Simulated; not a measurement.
All-electron atom: Fe3+ in [Ar] 3d5 (the NIST ground configuration).

Calculated with a radial shooting solver on a logarithmic mesh with Libxc functionals: Dirac Kohn-Sham, BLYP, spin-unpolarised, spherical densities, finite nucleus; open shells fill j = l - 1/2 first; Fermi nuclear charge, rms radius 3.7377 fm.

Energy parts (hartree):
part                       energy
total                 -1270.62805
kinetic                1288.44437
electron-nucleus      -3009.24621
Hartree                 505.09332
exchange-correlation    -54.91954

Orbitals (lengths in bohr, moments of r in powers of bohr; <r^-3> diverges for s and p1/2; r(max) is where P^2 peaks):
1s1/2: occ. 2; eigenvalue (hartree) -258.6299; r(max) 0.03826; <r^2> 0.004595; <r^4> 0.00005430
2s1/2: occ. 2; eigenvalue (hartree) -31.52111; r(max) 0.2225; <r^2> 0.08411; <r^4> 0.01236
2p1/2: occ. 2; eigenvalue (hartree) -27.37963; r(max) 0.1780; <r^2> 0.06707; <r^4> 0.009182
2p3/2: occ. 4; eigenvalue (hartree) -26.92053; <r^-3> 469.5; r(max) 0.1805; <r^2> 0.06870; <r^4> 0.009590
3s1/2: occ. 2; eigenvalue (hartree) -4.80965; r(max) 0.6986; <r^2> 0.7457; <r^4> 0.8950
3p1/2: occ. 2; eigenvalue (hartree) -3.59515; r(max) 0.7048; <r^2> 0.8279; <r^4> 1.183
3p3/2: occ. 4; eigenvalue (hartree) -3.53680; <r^-3> 60.09; r(max) 0.7119; <r^2> 0.8452; <r^4> 1.233
3d3/2: occ. 4; eigenvalue (hartree) -1.58988; <r^-3> 5.756; r(max) 0.6918; <r^2> 1.238; <r^4> 3.468
3d5/2: occ. 1; eigenvalue (hartree) -1.58334; <r^-3> 5.659; r(max) 0.6941; <r^2> 1.247; <r^4> 3.517
4s1/2: occ. 0; eigenvalue (hartree) -1.16371; r(max) 2.029; <r^2> 5.790; <r^4> 49.68
4p1/2: occ. 0; eigenvalue (hartree) -0.90644; r(max) 2.303; <r^2> 7.508; <r^4> 84.52
4p3/2: occ. 0; eigenvalue (hartree) -0.89983; <r^-3> 6.850; r(max) 2.322; <r^2> 7.610; <r^4> 86.72

The highest occupied level is 3d5/2 at -43.085 eV. For comparison, the ionisation energy in NIST's Atomic Spectra Database is 54.91 eV (measured). In exact Kohn-Sham theory the highest level is minus the ionisation energy, but local and semilocal functionals leave it too shallow, through self-interaction and a potential that decays too fast; potentials with the right tail come closer.

Beside tabulated values, note that spin-unpolarised runs miss the spin-polarisation part of the exchange energy of open shells.

The calculation behind this needed 0.11 s on one thread (processor not recorded).
